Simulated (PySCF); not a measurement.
# First hyperpolarisability: `InChI=1S/C2H5BCl2/c1-2-3(4)5/h2H2,1H3`

Geometry (Å), atoms numbered from 1 in this order:
```xyz
10

C    -1.1721    0.4724    0.0110
C     0.0279   -0.3503    0.4547
B     1.3239   -0.2563   -0.4018
Cl    1.4753    0.8325   -1.7622
Cl    2.7082   -1.2564   -0.0039
H    -0.9332    1.5371   -0.0229
H    -1.5023    0.1842   -0.9890
H    -2.0147    0.3394    0.6924
H     0.3245   -0.0823    1.4790
H    -0.2301   -1.4144    0.5318
```

The calculation used quadratic response CAM-B3LYP/def2-TZVPD first hyperpolarisability, Taylor convention, gas phase (PySCF 2.14.0). Geometry: PBE0-D3(BJ)/def2-TZVP.

Question: What is the first hyperpolarisability, and how does it disperse?

Answer: In 10⁻³⁰ esu, Taylor convention; the vector part is βᵢ = ⅓ Σⱼ (βᵢⱼⱼ + βⱼᵢⱼ + βⱼⱼᵢ); β∥ is 3/5 of the vector part along the dipole, the dipole points from − to +:
| process | λ (nm) | β vector norm | β∥ | β HRS | depolarisation ratio |
| --- | --- | --- | --- | --- | --- |
| static β(0;0,0) | ∞ | 0.11 | 0.05 | 0.26 | 1.55 |
| second harmonic β(−2ω;ω,ω) | 1907 | 0.11 | 0.06 | 0.27 | 1.54 |
| Pockels β(−ω;ω,0) | 1907 | 0.11 | 0.05 | – | – |
| second harmonic β(−2ω;ω,ω) | 1064 | 0.12 | 0.06 | 0.30 | 1.54 |
| Pockels β(−ω;ω,0) | 1064 | 0.11 | 0.06 | – | – |

Question: Which lowest excitations, dipole and polarisabilities go with it?

Answer: S1 6.15 eV (f = 0.000); S2 6.21 eV (f = 0.000); S3 7.21 eV (f = 0.120); dipole 1.53 D; isotropic α 66.2 au static, 66.3 au at 1907 nm, 66.7 au at 1064 nm, 66.8 au at 953.5 nm, 68.3 au at 532 nm.

The PySCF run behind this (10 atoms in its input) took 50 s of wall time on one thread of Arm Neoverse N1, with a peak memory of 0.87 GiB. The host was shared with other jobs.
